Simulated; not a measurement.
Lu2+, 69 electrons, occupied as [Xe] 4f14 6s1 (the NIST ground configuration). Calculated with a radial shooting solver on a logarithmic mesh with Libxc functionals: Dirac Kohn-Sham, LDA (Slater exchange, Perdew-Wang correlation), spin-unpolarised, spherical densities, point nucleus.

Normalised radial functions P(r) = r R(r) (large component), r in bohr:

```
   r/bohr * 5p1/2, o 4f5/2 (the largest magnitude, 1.17, reaches the edge; | marks zero, & curves that meet)
 0.002358                             &
  0.00372                             o*
 0.005822                             o*
 0.009186                             o *
  0.01449                             o  *
  0.02268                             o   *
  0.03579                             o     *
  0.05647                             |o  *
  0.08838                           * | o
   0.1394                     *       |      o
     0.22                           * |               o
   0.3444                             |          *             o
   0.5433                             |  *                       o
   0.8572           *                 |                   o
    1.342       *                     |         o
    2.117                    *        |   o
     3.34                            *|o
    5.227                             &
    8.248                             &
```

5p1/2: eigenvalue -54.101 eV, 3 radial nodes at r = 0.0780, 0.232, 0.582 bohr, <r> = 1.30 bohr, 90 % of the charge inside 1.92 bohr. 4f5/2: eigenvalue -28.045 eV, 0 radial nodes, <r> = 0.711 bohr, 90 % of the charge inside 1.22 bohr.

Run time: the calculation behind this took 0.2 s (wall time) on one thread (processor not recorded).
